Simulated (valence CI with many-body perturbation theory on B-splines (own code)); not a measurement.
## Ts35+ in brief

Level of theory: relativistic CI+MBPT: four valence electrons over a frozen Dirac-Fock core [Xe] 4f14 5d10, a basis of 8 s, 8 p, 9 d, 9 f, 6 g, 3 h, 2 i functions for each j, with the one-electron correlation potential Σ1, the two-electron term Σ2, the three-electron term Σ3, Breit, model QED; selected CI, second order for the rest, scaled by the run's own slope (own B-spline code, finite nucleus).

No measured spectrum was set against this ion. As an estimate, large intervals hold to a few tenths of a per cent, small ones and those within an open d or f shell to about a per cent. Core correlation moves these levels by up to 15000 cm⁻¹, and in measured spectra 5 to 20 % of such shifts remained as error; rates that hang on mixing are uncertain with them. The start configuration was taken from a lighter ion of the sequence.

Levels are named by their leading jj configuration (3d3/2^4 stands for four electrons in 3d with j = 3/2), which in mixed levels can hold well under half, so a name can repeat and another be missing.

Rates and lifetimes use the calculated energies. Strong lines usually hold to 10 to 20 %, long lifetimes can be off by a factor of two.

Q: What is the ground level?

A: (5f5/2^4) J=4, composition 39 % 5f⁴ ³H + 38 % 5f⁴ ⁵I + 9 % 5f⁴ ¹G, g = 0.780.

Q: Name the longest-lived excited levels whose lifetime is computed, and their main decay.

A: (5f5/2^4) J=2 at 21994 cm⁻¹ lives 112 s, mostly by E2 to (5f5/2^4) J=4; (5f5/2^3 5f7/2) J=8 at 108800 cm⁻¹ lives 5.17 s, mostly by M1 to (5f5/2^3 5f7/2) J=7; (5f5/2^3 5f7/2) J=7 at 105870 cm⁻¹ lives 982 ms, mostly by M1 to (5f5/2^3 5f7/2) J=6.

Q: Where does the other parity begin?

A: At (5f5/2^3 6s) J=4, 160560 cm⁻¹.

Q: How well does LS coupling describe the low levels?

A: Among the lowest 20 levels the leading LS term, summed over configurations, holds 41 % on average. For single configurations the figures are 41 % in LS and 95 % in jj coupling. Terms mix most in the J = 4 level at 157080 cm⁻¹, where the leading one holds 22 %.

Q: What is the ionisation energy?

A: 1084.4 eV.

The calculation behind this took 5.6 min of wall time on one thread of Intel Xeon at 2.3 GHz. The host was shared with other jobs, which can slow a run.
